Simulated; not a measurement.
Gas-phase electronic energies from the program, PBE0-D4/def2-TZVP geometries. CBS: MP2 limit from def2 TZ/QZ plus the TZ coupled-cluster correction, frozen cores. Functionals use def2-TZVPP. B3LYP here is the variant with VWN-RPA as its local correlation; programs differ in this. For Se outer-core shells are correlated without core-valence functions, which leaves a few kJ/mol of doubt a bond. Scalar relativity is left out up to krypton. One conformer a species, not always the lowest.

`[CH3][Zn][CH2]Cl` + `OC(F)[SeH]` → `COC(F)[SeH]` + `Cl[CH2][ZnH]`  (substitution at a C–Zn bond)

`[CH3][Zn][CH2]Cl`:

Cartesian coordinates in Å:
```
C 1.866 0.202 -0.601
Zn 0.079 -0.004 0.111
C -1.756 -0.208 0.761
Cl -2.811 -0.157 -0.703
H 1.837 0.341 -1.685
H 2.364 1.070 -0.162
H 2.475 -0.680 -0.389
H -2.097 0.594 1.415
H -1.959 -1.158 1.255
```

`OC(F)[SeH]`:

Cartesian coordinates in Å:
```
O -0.125 -1.231 0.837
C 0.155 0.030 0.420
F -0.876 0.889 0.690
Se 0.494 0.046 -1.532
H -0.849 -1.583 0.306
H 1.034 0.379 0.960
H 0.167 1.469 -1.680
```

`COC(F)[SeH]`:

Cartesian coordinates in Å:
```
C -0.591 -1.293 0.410
O -0.233 0.065 0.627
C 0.145 0.712 -0.503
F -0.936 0.967 -1.317
Se 0.899 2.466 -0.058
H -0.782 -1.723 1.391
H -1.492 -1.368 -0.204
H 0.228 -1.838 -0.073
H 0.852 0.126 -1.102
H 1.912 1.885 0.831
```

`Cl[CH2][ZnH]`:

```xyz
6

Cl   -0.793    1.660    0.691
C    -0.210   -0.048    0.659
Zn    0.499   -0.320   -1.143
H     0.527   -0.141    1.456
H    -1.065   -0.674    0.910
H     1.042   -0.476   -2.572
```

```json
{"level": "PBE-D4", "ΔE (kJ/mol)": "82.8", "difference from CCSD(T)/CBS": "-1.1"}
{"level": "B3LYP-D4", "ΔE (kJ/mol)": "74.8", "difference from CCSD(T)/CBS": "-9.1"}
{"level": "ωB97M-V", "ΔE (kJ/mol)": "77.8", "difference from CCSD(T)/CBS": "-6.1"}
{"level": "PBE", "ΔE (kJ/mol)": "84.9", "difference from CCSD(T)/CBS": "1.0"}
{"level": "r2SCAN", "ΔE (kJ/mol)": "82.6", "difference from CCSD(T)/CBS": "-1.3"}
{"level": "PBE0", "ΔE (kJ/mol)": "82.8", "difference from CCSD(T)/CBS": "-1.1"}
{"level": "B3LYP", "ΔE (kJ/mol)": "77.9", "difference from CCSD(T)/CBS": "-6.0"}
{"level": "HF/def2-TZVPP", "ΔE (kJ/mol)": "60.2", "difference from CCSD(T)/CBS": "-23.7"}
{"level": "SCS-MP2/def2-TZVPP", "ΔE (kJ/mol)": "79.4", "difference from CCSD(T)/CBS": "-4.5"}
{"level": "CCSD/def2-TZVPP", "ΔE (kJ/mol)": "76.9", "difference from CCSD(T)/CBS": "-7.0"}
{"level": "CCSD(T)/def2-TZVPP", "ΔE (kJ/mol)": "78.8", "difference from CCSD(T)/CBS": "-5.1"}
{"level": "HF/def2-QZVPP", "ΔE (kJ/mol)": "60.2", "difference from CCSD(T)/CBS": "-23.7"}
{"level": "MP2/def2-QZVPP", "ΔE (kJ/mol)": "91.3", "difference from CCSD(T)/CBS": "7.4"}
{"level": "SCS-MP2/def2-QZVPP", "ΔE (kJ/mol)": "82.3", "difference from CCSD(T)/CBS": "-1.6"}
{"level": "HF/CBS(def2)", "ΔE (kJ/mol)": "60.2", "difference from CCSD(T)/CBS": "-23.7"}
{"level": "CCSD/CBS(def2)", "ΔE (kJ/mol)": "82.0", "difference from CCSD(T)/CBS": "-1.9"}
{"level": "CCSD(T)/CBS", "ΔE (kJ/mol)": "83.9", "difference from CCSD(T)/CBS": "0"}
```

Largest T1 diagnostic among the species: 0.014.

The D4 term adds −3.1 kJ/mol with B3LYP and −1.8 kJ/mol with PBE0; it sums over pairs of atoms, weighted by their polarisabilities, and B3LYP, whose exchange is more repulsive, gets the larger term. In def2-TZVPP, CCSD(T) changes the Hartree–Fock value by +18.6 kJ/mol (the triples alone add +1.9 kJ/mol) and MP2 by +28.1 kJ/mol.

Wall-clock times of runs on species here (6 to 10 atoms): PBE-D4/def2-TZVPP single point (4 runs), 2.1 to 9 s each; B3LYP-D4/def2-TZVPP single point (4 runs), 4.1 to 14 s each; wB97M-V/def2-TZVPP single point (4 runs), 10 to 36 s each; PBE0-D4/def2-TZVP relaxation (4 runs), 14 s to 2 min each; MP2/def2-QZVPP single point (2 runs), 34 to 69 s each; CCSD(T)/def2-TZVPP single point (2 runs), 3.9 to 5.4 min each. They ran on 2 to 4 threads of various AMD EPYC and Arm Neoverse processors. The hosts were shared, so the times are rough. The program was a development build.
